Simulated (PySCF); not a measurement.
## One molecule, a ladder of functionals, a line

Molecule: `[H]/N=C\[SiH2]Br`, CH4BrNSi.

Numbering as in the mapped SMILES `[H]/[N:1]=[CH:2]\[SiH2:3][Br:4]`. Hydrogens are named by the atom that carries them.

GIAO shieldings (ppm, equivalent atoms averaged) in PySCF on the PBE0-D3(BJ)/def2-SVP geometry, basis pcSseg-2, gas phase, non-relativistic:

| functional | exact exchange (%) | σ(Si3) | σ(Br4) |
| --- | --- | --- | --- |
| BLYP | 0 | 341.4 | 2769.3 |
| BP86 | 0 | 351.4 | 2790.3 |
| PBE | 0 | 353.6 | 2793.2 |
| B3LYP | 20 | 354.5 | 2801.4 |
| PBE0 | 25 | 369.6 | 2830.5 |
| mPW1PW91 | 25 | 367.9 | 2826.4 |
| HF | 100 | 413.9 | 2896.9 |

Question: Fit each shielding as a line in the percentage of exact exchange.

Answer: σ(Si3) = 348.7 + 0.66 x (rms 4.9 ppm); σ(Br4) = 2787.9 + 1.13 x (rms 10.6 ppm). The functionals also differ in their semilocal parts, which the line can't hold; Hartree–Fock has no correlation at all.

Question: What does the line predict for BHandHLYP (50 %), and what does the run give?

Answer: σ(Si3): 381.7 predicted, 375.0 computed; σ(Br4): 2844.4 predicted, 2840.9 computed ppm.

Cost: 8 timed runs behind this (inputs of 8 atoms) needed 14 to 44 s of wall time each (median 28 s), on one thread of Arm Neoverse N1 or Arm Neoverse V1. For example: HF/pcSseg-2 NMR shielding, 14 s; BHandHLYP/pcSseg-2 NMR shielding, 44 s. The times give a sense of scale, and aren't a controlled comparison. The hosts were shared, so the times are rough.
